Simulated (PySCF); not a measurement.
PySCF input for CCl, SMILES [C]Cl (connectivity only; charge and spin as stated), neutral, multiplicity 2, PBE/def2-TZVPD. The structure is a stationary point at PBE0-D3(BJ)/def2-TZVPD.

```python
import numpy as np
from pyscf import gto, scf, dft, lo
from pyscf.data import radii
from pyscf.prop.polarizability import uks as pol

mol = gto.M(
    atom='''
    C     0.00000000    0.00000000   -1.21477895
    Cl    0.00000000    0.00000000    0.42874551
    ''',
    basis='def2-TZVPD',
    charge=0,
    spin=1,
    max_memory=1600,
    verbose=4,
)
mf = dft.UKS(mol, xc='pbe').density_fit(auxbasis='def2-universal-jkfit')
mf.grids.level = 3
mf.conv_tol = 1e-10
mf.max_cycle = 100
mf.kernel()
fine, coarse = mf.grids, dft.Grids(mol).set(level=1).build(with_non0tab=True)
for _ in range(3):  # follow internal instabilities
    mf.grids = coarse
    mo, _, stable, _ = mf.stability(return_status=True, nroots=4)
    mf.grids = fine
    if stable:
        break
    mf.kernel(mf.make_rdm1(mo, mf.mo_occ))
mf.analyze()

# [left out here: the lines that compute and print the populations, bond orders and multipoles]
```

Program output:

```
[...]
MO #18  energy= 0.0683531480549986 | 0.0747538084268746 occ= 0 | 0
MO #19  energy= 0.0895725280891811 | 0.0918754805200627 occ= 0 | 0
MO #20  energy= 0.115333154468194  | 0.121238874180827  occ= 0 | 0
MO #21  energy= 0.11596890835563   | 0.121599356082504  occ= 0 | 0
MO #22  energy= 0.186531736366145  | 0.193701490374145  occ= 0 | 0
MO #23  energy= 0.190147162377643  | 0.205506294745184  occ= 0 | 0
MO #24  energy= 0.205836548734697  | 0.208377330291831  occ= 0 | 0
MO #25  energy= 0.206742079807019  | 0.217831128398986  occ= 0 | 0
MO #26  energy= 0.215823784513755  | 0.220718426577197  occ= 0 | 0
MO #27  energy= 0.244656042321688  | 0.256306718456038  occ= 0 | 0
MO #28  energy= 0.245917131759947  | 0.256503534129652  occ= 0 | 0
MO #29  energy= 0.281794901682925  | 0.287874625801835  occ= 0 | 0
MO #30  energy= 0.300393810684675  | 0.305836221959448  occ= 0 | 0
MO #31  energy= 0.30135239939317   | 0.321385980687629  occ= 0 | 0
MO #32  energy= 0.336167593968344  | 0.346470791229169  occ= 0 | 0
MO #33  energy= 0.394307134073394  | 0.399997837530609  occ= 0 | 0
MO #34  energy= 0.489816002697316  | 0.491500211148559  occ= 0 | 0
MO #35  energy= 0.490015745633226  | 0.495254770031299  occ= 0 | 0
MO #36  energy= 0.490221648855372  | 0.495364926897501  occ= 0 | 0
MO #37  energy= 0.490912675102698  | 0.505362057887973  occ= 0 | 0
MO #38  energy= 0.582024858054386  | 0.584020616634763  occ= 0 | 0
MO #39  energy= 0.583240498260048  | 0.5940702245894    occ= 0 | 0
MO #40  energy= 0.602876738300292  | 0.609149747914933  occ= 0 | 0
MO #41  energy= 0.662512638314862  | 0.671605008807443  occ= 0 | 0
MO #42  energy= 0.79192763888914   | 0.833383478228804  occ= 0 | 0
MO #43  energy= 0.796496327562717  | 0.833570850562341  occ= 0 | 0
MO #44  energy= 0.924629388116428  | 0.933539153808763  occ= 0 | 0
MO #45  energy= 0.928928848798584  | 0.959776299644201  occ= 0 | 0
MO #46  energy= 1.03479355284346   | 1.05061649861288   occ= 0 | 0
MO #47  energy= 1.19725455129081   | 1.20211969086595   occ= 0 | 0
MO #48  energy= 1.39364157277527   | 1.4236287094534    occ= 0 | 0
MO #49  energy= 1.410215959227     | 1.44583533500008   occ= 0 | 0
MO #50  energy= 1.42225381407971   | 1.46366210727965   occ= 0 | 0
MO #51  energy= 1.74502465978257   | 1.74887799845424   occ= 0 | 0
MO #52  energy= 1.77218400630343   | 1.77247525034313   occ= 0 | 0
MO #53  energy= 1.7739780367788    | 1.77941547416986   occ= 0 | 0
MO #54  energy= 1.77422178337904   | 1.77981370263704   occ= 0 | 0
MO #55  energy= 1.77459270665167   | 1.78273146694287   occ= 0 | 0
MO #56  energy= 1.87136328462077   | 1.88511956002601   occ= 0 | 0
MO #57  energy= 1.89274967132095   | 1.90263205733205   occ= 0 | 0
MO #58  energy= 1.89367768434292   | 1.9057756417796    occ= 0 | 0
MO #59  energy= 1.93044513144638   | 1.93759082608783   occ= 0 | 0
MO #60  energy= 1.93048125035478   | 1.93759852346691   occ= 0 | 0
MO #61  energy= 2.11630686985759   | 2.1187060181473    occ= 0 | 0
MO #62  energy= 2.11656067583042   | 2.13867473891486   occ= 0 | 0
MO #63  energy= 2.2755667322174    | 2.28376593379745   occ= 0 | 0
MO #64  energy= 2.29594731345983   | 2.29749101681114   occ= 0 | 0
MO #65  energy= 2.29932479664157   | 2.31332936644457   occ= 0 | 0
MO #66  energy= 2.56902289549315   | 2.63307535890467   occ= 0 | 0
MO #67  energy= 2.57085028844458   | 2.63325120314978   occ= 0 | 0
MO #68  energy= 2.6919668669229    | 2.7079996184676    occ= 0 | 0
MO #69  energy= 2.75570372449892   | 2.79833595253319   occ= 0 | 0
MO #70  energy= 2.76069446321789   | 2.79958501475731   occ= 0 | 0
MO #71  energy= 2.9740613029376    | 3.03727532992106   occ= 0 | 0
MO #72  energy= 2.98345923446134   | 3.04571379754514   occ= 0 | 0
MO #73  energy= 3.01656769890645   | 3.0458663005294    occ= 0 | 0
MO #74  energy= 3.03129622842595   | 3.07966159717912   occ= 0 | 0
MO #75  energy= 3.46751829388918   | 3.47512745279814   occ= 0 | 0
MO #76  energy= 3.47139496855909   | 3.5062842878846    occ= 0 | 0
MO #77  energy= 3.4931897342076    | 3.50937486630784   occ= 0 | 0
MO #78  energy= 4.01978341047425   | 4.03570515451327   occ= 0 | 0
MO #79  energy= 10.6098606911281   | 10.6100721626283   occ= 0 | 0
MO #80  energy= 10.6143676885152   | 10.6195937758864   occ= 0 | 0
MO #81  energy= 11.0039866220025   | 11.0055225475413   occ= 0 | 0
MO #82  energy= 21.3372423303396   | 21.3531437688173   occ= 0 | 0
MO #83  energy= 25.6430100063519   | 25.6447987388428   occ= 0 | 0

To work with the spin densities directly, `use mulliken_meta_spin()` only printing them here.

 ** Mulliken spin pop alpha/beta on meta-lowdin orthogonal AOs **
 ** Mulliken Spin Density (per AO)  **
spin_pop of  0 C 1s       -0.00001
spin_pop of  0 C 2s        0.01616
spin_pop of  0 C 3s       -0.00110
spin_pop of  0 C 4s       -0.00005
spin_pop of  0 C 5s       -0.00000
spin_pop of  0 C 6s        0.00000
spin_pop of  0 C 2px       0.02204
spin_pop of  0 C 2py       0.85087
spin_pop of  0 C 2pz      -0.00158
spin_pop of  0 C 3px       0.00003
spin_pop of  0 C 3py       0.00439
spin_pop of  0 C 3pz      -0.00012
spin_pop of  0 C 4px       0.00001
spin_pop of  0 C 4py       0.00010
spin_pop of  0 C 4pz       0.00000
spin_pop of  0 C 3dxy     -0.00001
spin_pop of  0 C 3dyz      0.00188
spin_pop of  0 C 3dz^2     0.00043
spin_pop of  0 C 3dxz      0.00014
spin_pop of  0 C 3dx2-y2   -0.00053
spin_pop of  0 C 4dxy     -0.00000
spin_pop of  0 C 4dyz      0.00001
spin_pop of  0 C 4dz^2     0.00004
spin_pop of  0 C 4dxz      0.00000
spin_pop of  0 C 4dx2-y2   -0.00000
spin_pop of  0 C 5dxy     -0.00000
spin_pop of  0 C 5dyz      0.00165
spin_pop of  0 C 5dz^2     0.00001
spin_pop of  0 C 5dxz      0.00001
spin_pop of  0 C 5dx2-y2   -0.00000
spin_pop of  0 C 4f-3     -0.00001
spin_pop of  0 C 4f-2     -0.00000
spin_pop of  0 C 4f-1      0.00020
spin_pop of  0 C 4f+0     -0.00016
spin_pop of  0 C 4f+1     -0.00003
spin_pop of  0 C 4f+2     -0.00002
spin_pop of  0 C 4f+3     -0.00001
spin_pop of  1 Cl 1s       -0.00000
spin_pop of  1 Cl 2s       -0.00000
spin_pop of  1 Cl 3s       -0.00014
spin_pop of  1 Cl 4s       -0.00007
spin_pop of  1 Cl 5s       -0.00010
spin_pop of  1 Cl 6s       -0.00006
spin_pop of  1 Cl 2px      -0.00000
spin_pop of  1 Cl 2py       0.00001
spin_pop of  1 Cl 2pz      -0.00000
spin_pop of  1 Cl 3px      -0.01870
spin_pop of  1 Cl 3py       0.11673
spin_pop of  1 Cl 3pz      -0.01208
spin_pop of  1 Cl 4px       0.00004
spin_pop of  1 Cl 4py       0.00084
spin_pop of  1 Cl 4pz      -0.00003
spin_pop of  1 Cl 5px      -0.00000
spin_pop of  1 Cl 5py       0.00019
spin_pop of  1 Cl 5pz      -0.00000
spin_pop of  1 Cl 6px      -0.00000
spin_pop of  1 Cl 6py       0.00014
spin_pop of  1 Cl 6pz      -0.00007
spin_pop of  1 Cl 7px       0.00000
spin_pop of  1 Cl 7py       0.00002
spin_pop of  1 Cl 7pz      -0.00002
spin_pop of  1 Cl 3dxy     -0.00000
spin_pop of  1 Cl 3dyz      0.01729
spin_pop of  1 Cl 3dz^2    -0.00039
spin_pop of  1 Cl 3dxz     -0.00009
spin_pop of  1 Cl 3dx2-y2   -0.00006
spin_pop of  1 Cl 4dxy     -0.00000
spin_pop of  1 Cl 4dyz      0.00080
spin_pop of  1 Cl 4dz^2     0.00000
spin_pop of  1 Cl 4dxz      0.00000
spin_pop of  1 Cl 4dx2-y2   -0.00001
spin_pop of  1 Cl 5dxy     -0.00000
spin_pop of  1 Cl 5dyz      0.00142
spin_pop of  1 Cl 5dz^2    -0.00001
spin_pop of  1 Cl 5dxz      0.00000
spin_pop of  1 Cl 5dx2-y2   -0.00000
spin_pop of  1 Cl 4f-3     -0.00001
spin_pop of  1 Cl 4f-2     -0.00000
spin_pop of  1 Cl 4f-1      0.00003
spin_pop of  1 Cl 4f+0     -0.00002
spin_pop of  1 Cl 4f+1      0.00000
spin_pop of  1 Cl 4f+2     -0.00001
spin_pop of  1 Cl 4f+3     -0.00001
 ** Mulliken Spin Density (per atom)  **
spin density of  0 C =      0.89436
spin density of  1 Cl =      0.10564
 ** Mulliken pop alpha/beta on meta-lowdin orthogonal AOs **
 ** Mulliken pop       alpha | beta **
pop of  0 C 1s        0.99993 | 0.99994
pop of  0 C 2s        0.91787 | 0.90171
pop of  0 C 3s        0.00974 | 0.01084
pop of  0 C 4s        0.00026 | 0.00031
pop of  0 C 5s        0.00002 | 0.00002
pop of  0 C 6s        0.00009 | 0.00009
pop of  0 C 2px       0.17044 | 0.14840
pop of  0 C 2py       0.96783 | 0.11696
pop of  0 C 2pz       0.47514 | 0.47672
pop of  0 C 3px       0.00042 | 0.00038
pop of  0 C 3py       0.00466 | 0.00027
pop of  0 C 3pz       0.00187 | 0.00199
pop of  0 C 4px       0.00009 | 0.00008
pop of  0 C 4py       0.00015 | 0.00004
pop of  0 C 4pz       0.00041 | 0.00040
pop of  0 C 3dxy      0.00000 | 0.00001
pop of  0 C 3dyz      0.00324 | 0.00135
pop of  0 C 3dz^2     0.00495 | 0.00453
pop of  0 C 3dxz      0.00172 | 0.00158
pop of  0 C 3dx2-y2    0.00004 | 0.00058
pop of  0 C 4dxy      0.00000 | 0.00000
pop of  0 C 4dyz      0.00001 | 0.00000
pop of  0 C 4dz^2     0.00023 | 0.00018
pop of  0 C 4dxz      0.00000 | 0.00000
pop of  0 C 4dx2-y2    0.00000 | 0.00001
pop of  0 C 5dxy      0.00000 | 0.00000
pop of  0 C 5dyz      0.00187 | 0.00022
pop of  0 C 5dz^2     0.00002 | 0.00001
pop of  0 C 5dxz      0.00027 | 0.00026
pop of  0 C 5dx2-y2    0.00000 | 0.00000
pop of  0 C 4f-3      0.00000 | 0.00001
pop of  0 C 4f-2      0.00000 | 0.00000
pop of  0 C 4f-1      0.00038 | 0.00019
pop of  0 C 4f+0      0.00055 | 0.00071
pop of  0 C 4f+1      0.00013 | 0.00016
pop of  0 C 4f+2      0.00000 | 0.00002
pop of  0 C 4f+3      0.00000 | 0.00001
pop of  1 Cl 1s        0.99999 | 0.99999
pop of  1 Cl 2s        0.99981 | 0.99981
pop of  1 Cl 3s        0.91577 | 0.91591
pop of  1 Cl 4s        0.00431 | 0.00437
pop of  1 Cl 5s        0.00071 | 0.00080
pop of  1 Cl 6s        0.00021 | 0.00027
pop of  1 Cl 2px       0.99994 | 0.99994
pop of  1 Cl 2py       0.99995 | 0.99995
pop of  1 Cl 2pz       0.99994 | 0.99994
pop of  1 Cl 3px       0.82698 | 0.84569
pop of  1 Cl 3py       0.99457 | 0.87784
pop of  1 Cl 3pz       0.65670 | 0.66877
pop of  1 Cl 4px       0.00101 | 0.00097
pop of  1 Cl 4py       0.00152 | 0.00069
pop of  1 Cl 4pz       0.00496 | 0.00500
pop of  1 Cl 5px       0.00005 | 0.00005
pop of  1 Cl 5py       0.00023 | 0.00004
pop of  1 Cl 5pz       0.00035 | 0.00035
pop of  1 Cl 6px       0.00002 | 0.00002
pop of  1 Cl 6py       0.00016 | 0.00002
pop of  1 Cl 6pz       0.00005 | 0.00011
pop of  1 Cl 7px       0.00000 | 0.00000
pop of  1 Cl 7py       0.00003 | 0.00000
pop of  1 Cl 7pz       0.00002 | 0.00004
pop of  1 Cl 3dxy      0.00000 | 0.00000
pop of  1 Cl 3dyz      0.01952 | 0.00223
pop of  1 Cl 3dz^2     0.00531 | 0.00569
pop of  1 Cl 3dxz      0.00217 | 0.00226
pop of  1 Cl 3dx2-y2    0.00001 | 0.00007
pop of  1 Cl 4dxy      0.00000 | 0.00000
pop of  1 Cl 4dyz      0.00080 | 0.00000
pop of  1 Cl 4dz^2     0.00001 | 0.00000
pop of  1 Cl 4dxz      0.00000 | 0.00000
pop of  1 Cl 4dx2-y2    0.00000 | 0.00001
pop of  1 Cl 5dxy      0.00000 | 0.00000
pop of  1 Cl 5dyz      0.00145 | 0.00003
pop of  1 Cl 5dz^2     0.00016 | 0.00017
pop of  1 Cl 5dxz      0.00003 | 0.00002
pop of  1 Cl 5dx2-y2    0.00000 | 0.00000
pop of  1 Cl 4f-3      0.00000 | 0.00001
pop of  1 Cl 4f-2      0.00000 | 0.00000
pop of  1 Cl 4f-1      0.00018 | 0.00016
pop of  1 Cl 4f+0      0.00059 | 0.00060
pop of  1 Cl 4f+1      0.00015 | 0.00015
pop of  1 Cl 4f+2      0.00000 | 0.00001
pop of  1 Cl 4f+3      0.00000 | 0.00001
In total            12.00000 | 11.00000
 [note: PySCF takes these on meta-Lowdin orbitals]
 ** Mulliken atomic charges   ( Nelec_alpha | Nelec_beta ) **
charge of  0C =     -0.23030  (     3.56233      2.66797 )
charge of  1Cl =      0.23030  (     8.43767      8.33203 )
Dipole moment(X, Y, Z, Debye):  0.00000, -0.00000,  1.61185
Mulliken charges [-0.0401  0.0401] spin [0.8795 0.1205]
lowdin charges [-0.5001  0.5001] spin [0.7735 0.2265]
meta_lowdin charges [-0.2303  0.2303] spin [0.8944 0.1056]
bond order C1-Cl2: Mayer 1.544, Wiberg (Lowdin) 3.392
dipole / D [ 0.     -0.      1.6119] traceless quadrupole (Buckingham) / D A [[ 2.4925  0.1602 -0.    ]
 [ 0.1602 -0.2242  0.    ]
 [-0.      0.     -2.2682]]
ESP charges [-0.1985  0.1985]
Isotropic polarizability 27.3693693223
Polarizability anisotropy 14.9614189191
```

The run converged. CCl is a ²Π radical, and this solution puts the unpaired electron in one of the two degenerate π* orbitals, so the density is not cylindrically symmetric. The quadrupole and the polarizability anisotropy belong to that one component; the quadrupole's xx, yy and xy elements depend on the orbital's arbitrary orientation about the bond (here close to y).
